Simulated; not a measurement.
The numbers below are computed, except where a source is named.
Ts10+, configuration [Xe] 4f14 5d10 5f14 6s1 6p6 6d8 (not the ground configuration).

Level of theory: scalar-relativistic Kohn-Sham, BLYP, spin-polarised, spherical densities, finite nucleus; open shells are filled with parallel spins first (spin-orbit coupling, left out, can overturn this in heavy ions); Fermi nuclear charge, rms radius 6.13 fm (estimated from 0.836 A^(1/3) + 0.57 fm) (a radial shooting solver on a logarithmic mesh with Libxc functionals).

Energy parts (eV):
part                       energy
total                 -1438339.30
kinetic                1988043.20
electron-nucleus      -3892539.07
Hartree                 486284.53
exchange-correlation    -20127.96

Orbitals (lengths in bohr, moments of r in powers of bohr; <r^-3> diverges for s and p1/2; r(max) is where P^2 peaks):
orbital  occ.  eigenvalue (eV)  <r^-3>  <1/r>       <r>    r(max)
1s up       1        -217442.3       -  211.7  0.008966  0.004617
1s down     1        -217442.1       -  211.7  0.008966  0.004617
2s up       1        -45427.37       -  49.91   0.03774   0.03127
2s down     1        -45427.08       -  49.91   0.03774   0.03127
2p up       3        -32974.73  144500  33.38   0.03920   0.02996
2p down     3        -32974.46  144500  33.38   0.03920   0.02996
3s up       1        -12427.29       -  17.51   0.09922   0.09150
3s down     1        -12427.10       -  17.51   0.09922   0.09150
3p up       3        -9126.916   38810  13.09    0.1105    0.1018
3p down     3        -9126.732   38810  13.09    0.1105    0.1018
3d up       5        -7311.149    3165  11.66    0.1026   0.08481
3d down     5        -7310.917    3165  11.66    0.1026   0.08481
4s up       1        -3746.393       -  7.611    0.2115    0.2033
4s down     1        -3746.094       -  7.611    0.2115    0.2033
4p up       3        -2680.852   11490  5.986    0.2416    0.2318
4p down     3        -2680.554   11490  5.986    0.2415    0.2318
4d up       5        -1991.686   889.3  5.323    0.2499    0.2351
4d down     5        -1991.347   889.4  5.323    0.2499    0.2351
4f up       7        -1376.559   208.7  4.945    0.2360    0.1972
4f down     7        -1376.238   208.7  4.946    0.2360    0.1973
5s up       1        -1132.080       -  3.625    0.4139    0.4029
5s down     1        -1131.514       -  3.625    0.4139    0.4029
5p up       3        -772.5938    3411  2.895    0.4847    0.4681
5p down     3        -772.0200    3411  2.896    0.4846    0.4681
5d up       5        -516.4722   237.6  2.484    0.5426    0.5130
5d down     5        -515.7476   238.0  2.486    0.5421    0.5129
6s up       1        -348.8501       -  1.715    0.8128    0.7797
6s down     0        -346.9620       -  1.719    0.8117    0.7787
5f up       7        -285.1426   43.81  2.083    0.6194    0.5538
5f down     7        -284.1218   44.01  2.087    0.6180    0.5533
6p up       3        -242.0638   831.2  1.341    0.9933    0.9418
6p down     3        -239.8219   832.8  1.342    0.9931    0.9408
6d up       5        -163.3787   48.00  1.070     1.214     1.128
6d down     3        -161.2453   47.61  1.067     1.218     1.129

The highest occupied level is 6d down at -161.25 eV. The configuration is held as typed, so some empty levels lie below it. The spin density at the nucleus is 28798 e/bohr^3 (1s 81, 2s 4, 3s 21, 4s 16, 5s 10, 6s 28667).

The calculation behind this took 0.47 s (wall time) on one thread (processor not recorded).
